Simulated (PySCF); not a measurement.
**NMR parameters of SnEt(OEt)3**

SnEt(OEt)3, C8H20O3Sn, point group C1.

Geometry (Å), atoms numbered from 1 in this order:
```xyz
32

Sn    0.268   -0.132    0.917
C    -0.036   -0.040    3.032
C     0.974   -0.892    3.789
H    -1.071   -0.372    3.206
H     0.021    1.023    3.312
H     0.797   -0.835    4.875
H     0.909   -1.951    3.497
H     2.007   -0.560    3.603
O     2.131    0.243    0.379
C     2.503    1.234   -0.548
C     2.048    0.935   -1.962
H     2.128    2.232   -0.248
H     3.607    1.292   -0.515
H     2.437    1.688   -2.666
H     2.408   -0.055   -2.284
H     0.948    0.953   -2.021
O    -0.797    1.131   -0.197
C    -2.201    1.153   -0.134
C    -2.725    2.134   -1.158
H    -2.629    0.149   -0.334
H    -2.554    1.450    0.875
H    -3.824    2.191   -1.126
H    -2.315    3.138   -0.969
H    -2.420    1.829   -2.171
O    -0.136   -1.994    0.376
C     0.157   -2.488   -0.906
C    -0.832   -2.016   -1.954
H     1.186   -2.218   -1.216
H     0.133   -3.591   -0.841
H    -0.609   -2.459   -2.938
H    -1.857   -2.302   -1.671
H    -0.801   -0.920   -2.059
```

GIAO calculations in PySCF on the PBE0-D3(BJ)/def2-SVP structure: isolated species, scalar relativity only through the core potential, equivalent atoms averaged; basis pcSseg-1 (def2-TZVP on Sn).

(1) Give the isotropic shieldings (ppm) with B3LYP, PBE0.

(2) And the chemical shifts, against references computed in the same way?

(3) Which part of the shielding of O9/O17/O25 depends on the functional?

Results:

(1) 
```json
{"atoms": "O9/O17/O25", "environment": "oxygen bonded to C, Sn", "B3LYP": "247.5", "PBE0": "258.0"}
{"atoms": "C10/C18/C26", "environment": "carbon bonded to C, O, 2 H", "B3LYP": "114.0", "PBE0": "120.9"}
{"atoms": "C11/C19/C27", "environment": "carbon bonded to C, 3 H", "B3LYP": "155.9", "PBE0": "161.7"}
{"atoms": "C2", "environment": "carbon bonded to C, Sn, 2 H", "B3LYP": "165.1", "PBE0": "172.3"}
{"atoms": "C3", "environment": "carbon bonded to C, 3 H", "B3LYP": "168.3", "PBE0": "174.4"}
{"atoms": "H12/H13/H20/H21/H28/H29", "environment": "hydrogen on a carbon bonded to C, O", "B3LYP": "27.41", "PBE0": "27.34"}
{"atoms": "H6/H7/H8", "environment": "hydrogen on a carbon bonded to C", "B3LYP": "30.01", "PBE0": "29.93"}
{"atoms": "H14/H15/H16/H22/H23/H24/H30/H31/H32", "environment": "hydrogen on a carbon bonded to C", "B3LYP": "30.03", "PBE0": "29.93"}
{"atoms": "H4/H5", "environment": "hydrogen on a carbon bonded to C, Sn", "B3LYP": "30.09", "PBE0": "30.03"}
{"atoms": "HOMO–LUMO gap (eV)", "environment": "–", "B3LYP": "6.21", "PBE0": "6.75"}
```

(2) 
```csv
atoms,"nucleus, reference",B3LYP,PBE0
O9/O17/O25,"17O, H2O",86.6,76.5
C10/C18/C26,"13C, TMS",65.2,63.5
C11/C19/C27,"13C, TMS",23.4,22.7
C2,"13C, TMS",14.2,12.1
C3,"13C, TMS",10.9,10.0
H12/H13/H20/H21/H28/H29,"1H, TMS",3.97,3.92
H6/H7/H8,"1H, TMS",1.37,1.34
H14/H15/H16/H22/H23/H24/H30/H31/H32,"1H, TMS",1.36,1.34
H4/H5,"1H, TMS",1.29,1.23
```

(3) Diamagnetic: B3LYP 406, PBE0 404 ppm; paramagnetic: B3LYP -158, PBE0 -146 ppm. The diamagnetic part, set mainly by inner electrons, hardly moves; the paramagnetic part goes with low-lying magnetically allowed excitations and carries the spread.

Sn is described by an effective core potential, so it has no shielding of its own here; spin–orbit effects on the atoms bonded to it, which can be large, are absent, and the values of these neighbours are rough. The averaged O atoms aren't alike in the static structure (σ from 236 to 261 ppm); the average presumes fast exchange among these sites. Experimental scales use liquid or dissolved standards, which lie at an offset from isolated H2O (liquid H2O: subtract about 36 ppm).

Wall-clock times with 32 atoms in the input: B3LYP/pcSseg-1 Sn:def2-TZVP NMR shielding, 77 s; PBE0/pcSseg-1 Sn:def2-TZVP NMR shielding, 94 s. They ran on 2 threads of Intel Xeon Platinum 8488C. Each time covers all that its run computed. The hosts were shared with other jobs.
